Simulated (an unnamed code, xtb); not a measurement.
## C3H12B2Si: which of two isomers lies lower

We compare I, `CBB(C)[SiH2]C`, a singlet, with II, `BCB(C)C[SiH3]`, a singlet. Both are isolated molecules in the gas phase, relaxed with B3LYP/def2-SVP; each stands in its lowest conformer found.

I (Å):

```json
{"atom": "C", "x (Å)": "1.5036", "y (Å)": "-2.9654", "z (Å)": "-3.4805"}
{"atom": "C", "x (Å)": "2.6754", "y (Å)": "0.2451", "z (Å)": "-1.3373"}
{"atom": "C", "x (Å)": "-0.3650", "y (Å)": "0.0502", "z (Å)": "1.0187"}
{"atom": "B", "x (Å)": "1.7097", "y (Å)": "-2.4230", "z (Å)": "-2.0153"}
{"atom": "B", "x (Å)": "1.5812", "y (Å)": "-0.8837", "z (Å)": "-1.4438"}
{"atom": "Si", "x (Å)": "-0.3254", "y (Å)": "-0.4399", "z (Å)": "-0.8177"}
{"atom": "H", "x (Å)": "2.4729", "y (Å)": "-3.4006", "z (Å)": "-3.7967"}
{"atom": "H", "x (Å)": "1.2030", "y (Å)": "-2.2260", "z (Å)": "-4.2377"}
{"atom": "H", "x (Å)": "0.7935", "y (Å)": "-3.8110", "z (Å)": "-3.5017"}
{"atom": "H", "x (Å)": "1.9263", "y (Å)": "-3.2672", "z (Å)": "-1.1584"}
{"atom": "H", "x (Å)": "2.4992", "y (Å)": "1.0230", "z (Å)": "-0.5768"}
{"atom": "H", "x (Å)": "2.6182", "y (Å)": "0.7608", "z (Å)": "-2.3203"}
{"atom": "H", "x (Å)": "3.7109", "y (Å)": "-0.1214", "z (Å)": "-1.2505"}
{"atom": "H", "x (Å)": "-1.3024", "y (Å)": "-1.5557", "z (Å)": "-1.0326"}
{"atom": "H", "x (Å)": "-0.8168", "y (Å)": "0.7139", "z (Å)": "-1.6460"}
{"atom": "H", "x (Å)": "0.3059", "y (Å)": "0.9015", "z (Å)": "1.2167"}
{"atom": "H", "x (Å)": "-1.3840", "y (Å)": "0.3403", "z (Å)": "1.3214"}
{"atom": "H", "x (Å)": "-0.0473", "y (Å)": "-0.7896", "z (Å)": "1.6574"}
```

II (Å):

```xyz
18

C    -0.8811    0.0140    0.3111
C     1.7830   -0.4016    0.8136
C     0.9905    0.5313   -1.6224
B    -1.4259   -1.4393    0.2126
B     0.6355    0.0461   -0.1725
Si    1.0898   -0.9235   -2.8415
H    -0.9869   -2.3060    0.9336
H    -2.2720   -1.7487   -0.5930
H    -0.8386    0.2561    1.3920
H    -1.5053    0.7416   -0.2290
H     1.4587   -1.0933    1.6067
H     2.6712   -0.8170    0.3101
H     2.1278    0.5210    1.3238
H     1.9865    1.0070   -1.6697
H     0.2448    1.2274   -2.0434
H    -0.1840   -1.7031   -2.8491
H     1.3376   -0.4172   -4.2238
H     2.2000   -1.8489   -2.4692
```

Quicker runs give these differences E(II) − E(I): GFN2-xTB −22.3 kcal/mol; HF/STO-3G −13.2 kcal/mol (at GFN2-xTB geometries); r2SCAN-D4/def2-SVP −14.8 kcal/mol (at GFN2-xTB geometries).

**Question.** Estimate E(II) − E(I) at the level CCSD(T)/def2-SVP + ΔMP2/def2-TZVPP.

**Answer.** Calculated at CCSD(T)/def2-SVP + ΔMP2/def2-TZVPP: E(II) − E(I) = −16.0 kcal/mol, so structure II lies lower.

Level by level:

```tsv
level	geometry	E(II) − E(I) (kcal/mol)	departure from the last row (kcal/mol)	job, with rough time for the two
GFN2-xTB	GFN2-xTB	−22.3	−6.4	optimisation
HF/STO-3G	GFN2-xTB	−13.2	+2.7	single point, 0.36 s
r2SCAN-D4/def2-SVP	GFN2-xTB	−14.8	+1.2	single point, 3.9 s
B3LYP/def2-SVP	B3LYP/def2-SVP	−13.4	+2.6	optimisation, 2.3 min
HF/def2-SVP	B3LYP/def2-SVP	−16.7	−0.7	part of the CCSD(T) run
MP2/def2-SVP	B3LYP/def2-SVP	−19.0	−3.0	part of the CCSD(T) run
CCSD(T)/def2-SVP	B3LYP/def2-SVP	−16.6	−0.7	single point
CCSD(T)/def2-SVP + ΔMP2/def2-TZVPP	B3LYP/def2-SVP	−16.0		single point, 66 s
```

As drawn, II has 2 C–B, 1 B–H, 1 Si–H in place of 1 B–B, 1 B–Si, 2 C–H.

None of the levels shown reverses the order. The largest departure from CCSD(T)/def2-SVP + ΔMP2/def2-TZVPP is that of GFN2-xTB, 6.4 kcal/mol. The last row adds to CCSD(T) the change of the MP2 difference between the two basis sets, here +0.7 kcal/mol.

With thermal terms from frequencies at re-optimised GFN2-xTB minima (ideal gas, soft modes damped towards free rotors, one conformer each, 298.15 K, 1 atm): on the last row, ΔE + ΔZPE = −17.6, ΔH = −18.2, ΔG = −16.5 kcal/mol.

The correlated steps freeze 10 core orbitals. Run with the unnamed code, xtb 6.7.1; the last row on 4 threads of Arm Neoverse V1 on a shared host.

Wall times with 18 atoms in the input: unnamed code (10 runs), 0.18 to 72 s each. They ran on 4 threads of Arm Neoverse V1. The machines were shared, so the times are rough. The unnamed code was a development build.
